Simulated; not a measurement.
Results of a calculation; reference values are marked as such.
Rn LII, configuration [Ar] 3d10 4s2 4p5. Code: a radial shooting solver on a logarithmic mesh with Libxc functionals. Model: scalar-relativistic Kohn-Sham, LB94 model potential, spin-polarised, spherical densities, finite nucleus; open shells are filled with parallel spins first (spin-orbit coupling, left out, can overturn this in heavy ions); Fermi nuclear charge, rms radius 5.6915 fm.

Unscreened Slater integrals over Kohn-Sham orbitals (eV). They are taken over the spin-up orbitals.

\begin{tabular}{lr}
integral & value \\ \hline
F0(4p,4p) & 73.073 \\
F2(4p,4p) & 37.878 \\
F0(4p,4s) & 74.343 \\
G1(4p,4s) & 49.907 \\
F0(4p,3d) & 92.438 \\
F2(4p,3d) & 27.039 \\
G1(4p,3d) & 8.7185 \\
G3(4p,3d) & 8.8726 \\
F0(4s,4s) & 75.749 \\
F0(4s,3d) & 94.756 \\
G2(4s,3d) & 9.1976 \\
F0(3d,3d) & 167.56 \\
F2(3d,3d) & 85.869 \\
F4(3d,3d) & 55.365 \\
\end{tabular}

Derived for the open shells (J is the average intra-shell exchange parameter used in DFT+U). 4p: J = F2/5 = 7.576 eV.

Run time: the calculation behind this took 0.28 s of wall time on one thread (processor not recorded).
